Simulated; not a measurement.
The thorium ion Th2+, 88 electrons, occupied as [Rn] 5f1 6d1. Method: scalar-relativistic Kohn-Sham, PBE, spin-unpolarised, spherical densities, point nucleus; computed with a radial shooting solver on a logarithmic mesh with Libxc functionals.

Radial electron density D(r) = 4 pi r^2 rho(r):

| r (bohr) | D(r) (e/bohr) |
|---|---|
| 0.001645 | 37.37 |
| 0.002247 | 53.50 |
| 0.003046 | 73.02 |
| 0.004161 | 95.22 |
| 0.005684 | 115.5 |
| 0.007703 | 127.6 |
| 0.01052 | 127.4 |
| 0.01438 | 117.7 |
| 0.01949 | 114.4 |
| 0.02662 | 134.6 |
| 0.03637 | 167.8 |
| 0.04929 | 172.0 |
| 0.06733 | 144.0 |
| 0.09126 | 146.7 |
| 0.1247 | 168.0 |
| 0.1703 | 125.8 |
| 0.2308 | 102.7 |
| 0.3153 | 118.9 |
| 0.4308 | 73.88 |
| 0.5839 | 40.14 |
| 0.7977 | 31.95 |
| 1.09 | 16.91 |
| 1.477 | 9.612 |
| 2.018 | 5.592 |
| 2.734 | 1.935 |
| 3.736 | 0.3895 |
| 5.103 | 0.05616 |
| 6.917 | 0.004278 |

D(r) has 4 maxima, at r = 0.00897, 0.0437, 0.122, 0.303 bohr, and minima at 0.0178, 0.0771, 0.217 bohr, inside which lie 1.84, 10.86, 30.14 electrons.

Run time: the run behind this took 0.2 s of wall time on one thread (processor not recorded).
